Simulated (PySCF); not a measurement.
A PySCF script (with the pyscf-properties extension) for the NMR shieldings of `C/N=C\[C@@](C)(NC)[SiH2]C`, C$_{6}$H$_{16}$N$_{2}$Si, on a GFN2-xTB geometry:

```python
import basis_set_exchange as bse
import numpy as np
from pyscf import gto, dft
from pyscf.prop import nmr

atoms = """
C    -2.104736    1.917265   -0.478772
N    -1.524838    0.929442   -1.342526
C    -0.677333    0.069661   -0.990898
C     0.012281   -0.239437    0.304131
C    -0.881008   -0.139259    1.548196
N     0.612787   -1.568328    0.158201
C    -0.318854   -2.676041    0.041858
Si    1.534515    0.949223    0.396761
C     2.551693    0.765344   -1.185587
H    -2.505537    2.703857   -1.120520
H    -1.394761    2.360866    0.224758
H    -2.935491    1.488108    0.085409
H    -0.327469   -0.564983   -1.801966
H    -1.840455   -0.628991    1.384058
H    -1.064012    0.891865    1.833622
H    -0.382491   -0.629856    2.384863
H     1.228872   -1.750445    0.945127
H    -0.880108   -2.885293    0.962842
H    -1.032638   -2.464405   -0.752623
H     0.244044   -3.570688   -0.225663
H     2.311498    0.548897    1.580354
H     1.083065    2.333012    0.591631
H     3.489929    1.304853   -1.106608
H     2.012800    1.157339   -2.043083
H     2.777313   -0.277863   -1.384432
"""
names = dict.fromkeys(["C", "N", "Si", "H"], "pcSseg-1")
basis = {el: gto.basis.parse(bse.get_basis(n, elements=[el], fmt="nwchem")) for el, n in names.items()}
mol = gto.M(atom=atoms, basis=basis, charge=0, verbose=0)
mf = dft.RKS(mol, xc="PBE0")
mf.grids.level = 2
mf.grids.alignment = dft.numint.BLKSIZE   # the property module wants whole blocks of grid points
mf.conv_tol = 1e-9
mf.kernel()

calc = nmr.RKS(mf)   # GIAO
C = mf.mo_coeff
Co = C[:, mf.mo_occ > 0]
resp = mf.gen_response(singlet=True, hermi=2)
def vind(x):   # induced exchange potential for any number of trial vectors
    d = np.einsum("pi,xij,qj->xpq", C, 2 * x.reshape(-1, C.shape[1], Co.shape[1]), Co, optimize=True)
    return np.einsum("xpq,pi,qj->xij", resp(d - d.transpose(0, 2, 1)), C, Co, optimize=True).ravel()
mo1, _ = nmr.rhf.solve_mo1(calc, with_cphf=vind)
sigma = calc.kernel(mo1)
for i, s in enumerate(sigma):   # ppm
    w = np.linalg.eigvalsh((s + s.T) / 2)
    print("%2d %-2s iso %8.1f  s11 %8.1f  s22 %8.1f  s33 %8.1f" % (i, mol.atom_pure_symbol(i), w.mean(), *w))
```

**Question.** Give the expected output.

**Answer.** 
```
 0 C  iso    145.9  s11    131.5  s22    134.7  s33    171.5
 1 N  iso   -110.3  s11   -486.5  s22   -121.5  s33    277.3
 2 C  iso     11.2  s11    -95.2  s22     24.9  s33    103.9
 3 C  iso    132.5  s11    122.7  s22    128.5  s33    146.4
 4 C  iso    163.6  s11    138.5  s22    169.3  s33    183.2
 5 N  iso    201.4  s11    150.6  s22    190.3  s33    263.2
 6 C  iso    153.9  s11    137.6  s22    138.7  s33    185.3
 7 Si iso    386.7  s11    348.9  s22    377.0  s33    434.2
 8 C  iso    196.0  s11    190.8  s22    194.9  s33    202.1
 9 H  iso     27.6  s11     23.9  s22     26.4  s33     32.3
10 H  iso     28.3  s11     24.1  s22     29.7  s33     31.0
11 H  iso     28.3  s11     24.3  s22     28.3  s33     32.3
12 H  iso     23.8  s11     20.7  s22     22.9  s33     27.8
13 H  iso     29.5  s11     26.2  s22     27.7  s33     34.7
14 H  iso     29.9  s11     26.3  s22     28.8  s33     34.7
15 H  iso     30.9  s11     27.0  s22     28.8  s33     36.8
16 H  iso     31.8  s11     23.2  s22     32.9  s33     39.2
17 H  iso     28.9  s11     23.6  s22     27.6  s33     35.5
18 H  iso     29.3  s11     24.9  s22     28.0  s33     34.9
19 H  iso     29.0  s11     23.9  s22     26.9  s33     36.2
20 H  iso     27.9  s11     24.4  s22     26.6  s33     32.6
21 H  iso     27.4  s11     23.5  s22     26.6  s33     32.1
22 H  iso     31.8  s11     27.0  s22     28.0  s33     40.5
23 H  iso     31.5  s11     26.4  s22     29.8  s33     38.1
24 H  iso     30.9  s11     25.4  s22     30.4  s33     37.1
```

These numbers come from an equivalent density-fitted implementation of the same equations, which agrees with the script to about 0.01 ppm for H and up to a few tenths of a ppm for heavy atoms, so last digits may differ.

**Question.** Turn these shieldings into chemical shifts. Referencing at the same level of theory: 13C (σref 186.93), 29Si (σref 349.16), 1H (σref 31.72) against TMS; 15N (σref 267.73) vs NH3.

**Answer.** Averaging equivalent atoms: C 2: 175.7; C 3: 54.4; C 0: 41.0; C 6: 33.1; C 4: 23.3; C 8: -9.0; N 1: 378.0; N 5: 66.4; Si 7: -37.5; H 12: 7.94; H 21: 4.30; H 20: 3.83; H 9/10/11: 3.67; H 17/18/19: 2.65; H 13/14/15: 1.61; H 22/23/24: 0.30; H 16: -0.03 ppm. Experimental scales use liquid or dissolved standards, which lie at an offset from isolated NH3 (liquid NH3: subtract about 20 ppm). Unscaled 15N shifts of sp2 nitrogen come out 20 to 40 ppm too high even then.

Size and cost of the density-fitted run: 240 basis functions, 79 s wall time on 1 thread of an Arm Neoverse V1, shared host; peak memory 1.1 GiB.
